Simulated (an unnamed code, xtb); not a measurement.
**Relative energy of two structures of C4H8AlCl**

Structure I is `[Cl][Al]1[CH2]CC[CH2]1`, a singlet and structure II is a singlet given by its coordinates. Both are isolated molecules in the gas phase, relaxed with PBE-D3(BJ)/def2-SVP; the shapes shown needn't be the lowest conformers.

I (Å):

```xyz
14

C     1.5861    0.3723   -0.0734
C     1.8959   -0.6511    1.0489
C     0.8148   -1.7634    1.1268
C    -0.6131   -1.1693    1.2309
Al   -0.3760    0.4036    0.0725
Cl   -1.8052    1.7318   -0.7674
H     2.1245    1.3333    0.0468
H     1.8841   -0.0320   -1.0679
H     1.9221   -0.1217    2.0286
H     2.9000   -1.1122    0.9261
H     0.8858   -2.3835    0.2041
H     1.0429   -2.4493    1.9715
H    -1.4101   -1.8899    0.9602
H    -0.8277   -0.8412    2.2739
```

II (Å):

```xyz
14

C     1.2744   -2.2789   -0.1869
C     0.9562   -1.8137    1.0705
C     0.5875   -0.4292    1.3988
C    -0.9889   -0.1978   -1.6683
Al   -0.8782   -0.9760    0.1234
Cl   -2.5117   -2.1177    0.9005
H     1.5702   -1.5957   -1.0013
H     1.3668   -3.3571   -0.3810
H     0.7189   -2.5770    1.8356
H     0.4012   -0.2185    2.4630
H     1.1761    0.3593    0.8916
H    -1.2410   -0.9682   -2.4248
H    -0.0452    0.2974   -1.9745
H    -1.7950    0.5653   -1.6936
```

Close contacts (Å): C1–C2 1.38, C1–Al5 2.54, C2–C3 1.47, C2–Al5 2.23, C3–Al5 2.02, C4–Al5 1.96, Al5–Cl6 2.14, C1–H7 1.10, C1–H8 1.10, C2–H9 1.11, C3–H10 1.10, C3–H11 1.11, C4–H12 1.11, C4–H13 1.11, C4–H14 1.11.

**Question.** Which of the two would you expect CCSD(T)/def2-SVP + ΔMP2/def2-TZVPP electronic energies to favour?

**Answer.** Structure I; the calculation gives E(II) − E(I) = +6.9 kcal/mol.

How the difference moves with the method:

```tsv
level	geometry	E(II) − E(I) (kcal/mol)	departure from the last row (kcal/mol)	job, with rough time for the two
PBE-D3(BJ)/def2-SVP	PBE-D3(BJ)/def2-SVP	+7.6	+0.8	optimisation, 62 s
HF/def2-SVP	PBE-D3(BJ)/def2-SVP	+9.4	+2.6	part of the CCSD(T) run
MP2/def2-SVP	PBE-D3(BJ)/def2-SVP	+10.8	+3.9	part of the CCSD(T) run
CCSD(T)/def2-SVP	PBE-D3(BJ)/def2-SVP	+10.0	+3.1	single point
CCSD(T)/def2-SVP + ΔMP2/def2-TZVPP	PBE-D3(BJ)/def2-SVP	+6.9		single point, 35 s
```

None of the levels shown reverses the order. The largest departure from CCSD(T)/def2-SVP + ΔMP2/def2-TZVPP is that of MP2/def2-SVP, 3.9 kcal/mol. Levels run at GFN2-xTB geometries aren't shown. The last row adds to CCSD(T) the change of the MP2 difference between the two basis sets, here −3.1 kcal/mol, a large step that makes the value less sure.

With thermal terms from frequencies at re-optimised GFN2-xTB minima (ideal gas, soft modes damped towards free rotors, one conformer each, 298.15 K, 1 atm): the zero-point term adds −4.0 kcal/mol; ΔH is +4.4 and ΔG +0.1 kcal/mol. In free energy the two are nearly level.

The correlated steps freeze 14 core orbitals. Codes used: unnamed code, xtb 6.7.1; the last row on 4 threads of Arm Neoverse V2 on a shared host.

Wall time of the runs with 14 atoms in the input: unnamed code (10 runs), 0.14 to 55 s each. They ran on 4 threads of Arm Neoverse V2. The times give a sense of scale. The machines were shared, and the unnamed code was a development build.
